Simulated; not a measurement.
C₂H₃AgClN⁻, that is Ag(CNMe)Cl with one electron more. Charge -1, multiplicity 2. Geometry PBE0-D4/def2-SVP, that of the neutral singlet.

```xyz
8

Ag   -2.7884    0.1811   -0.1254
C    -0.7774    0.0495   -0.0357
N     0.3818   -0.0222    0.0182
C     1.7847   -0.1165    0.0799
H     2.0796   -0.6809    0.9759
H     2.2229    0.8905    0.1264
H     2.1614   -0.6339   -0.8139
Cl   -5.0646    0.3324   -0.2254
```

In the def2 sets Ag takes a core potential; there is no spin–orbit coupling. At PBE-D4/def2-TZVPD, r2SCAN-D4/def2-TZVPD, PBE0-D4/def2-TZVPD the highest occupied level of the charge -1 doublet lies above zero (up to 1.91 eV). By energy differences it is unbound by 0.24 eV (vertical, to the charge 0 singlet, at r2SCAN-D4/def2-TZVPD) and held by the finite basis. At PBE-D4/def2-TZVPD the gap within one spin of the charge -1 doublet nearly closes, so an electron or hole may be smeared out by delocalisation error.

Problem. Estimate the α-spin orbital energies around the gap (eV) with PBE-D4/def2-TZVPD, r2SCAN-D4/def2-TZVPD, PBE0-D4/def2-TZVPD.

Solution. 
```tsv
orbital	PBE-D4/def2-TZVPD	r2SCAN-D4/def2-TZVPD	PBE0-D4/def2-TZVPD
HOMO−5	-3.95	-4.11	-5.86
HOMO−4	-3.95	-4.11	-5.71
HOMO−3	-2.72	-2.80	-4.03
HOMO−2	-2.56	-2.71	-3.90
HOMO−1	-2.54	-2.70	-3.89
HOMO	1.88	1.91	1.51
LUMO	1.94	2.09	2.42
LUMO+1	2.00	2.29	2.76
LUMO+2	2.67	3.11	3.23
LUMO+3	3.57	3.89	4.02
LUMO+4	3.76	4.11	4.35
LUMO+5	3.78	4.28	4.40
β HOMO	-2.52	-2.66	-3.86
β LUMO	2.12	2.43	2.89
```

Wall times with 8 atoms in the input: PBE-D4/def2-TZVPD single point, 24 s; PBE0-D4/def2-TZVPD single point, 52 s; r2SCAN-D4/def2-TZVPD single point, 89 s. They ran on 4 threads of Arm Neoverse V2. Launch command: `dft run in.yaml --threads 4 --pin off --events-out ev --progress --plain --max-ram 3916MiB`. This isn't a like-for-like benchmark. The hosts were shared with other jobs. The program was a development build.
